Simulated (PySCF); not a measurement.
Rn⁸³⁺: ionisation energy

Rn⁸³⁺ [He] 2s1 (2S) → Rn⁸⁴⁺ 1s2 (1S), as a difference of total energies. All numbers are calculated (PySCF 2.14, scalar relativity by spin-free X2C-1e, in an uncontracted even-tempered set (18 s from 70 bohr⁻², ratio 2.2; 8 p from 110 bohr⁻², ratio 2.4; 5 d from 320 bohr⁻², ratio 2.4; 5 f from 480 bohr⁻², ratio 2.4; 4 g from 710 bohr⁻², ratio 2.4)). Correlated levels: nothing frozen; virtual orbitals above 40 to 60 times the deepest correlated orbital energy dropped. The calculations carry no spin-orbit coupling.

| method | ionisation energy (eV) |
| --- | --- |
| UHF | 27948.7 |
| LDA | 27931.5 |
| PBE | 27959.6 |
| PBE0 | 27956.9 |
| r2SCAN | 27944.6 |
| r2SCANh | 27945.0 |
| MP2 (all electrons) | 27949.0 |

Task: Estimate what SCS-MP2 (all electrons) gives.

Result: 27949.0 eV, closest to MP2 (all electrons) among the rows shown.

Task: Estimate what r2SCAN0 gives.

Result: 27945.7 eV, closest to r2SCANh among the rows shown.

For this ion Breit and QED terms and the two-electron picture change, all absent here, outweigh the differences among the correlated methods.

For comparison: 27903.1 ± 0.5 eV (theoretical estimate listed by NIST; NIST Atomic Spectra Database, ionization energies).
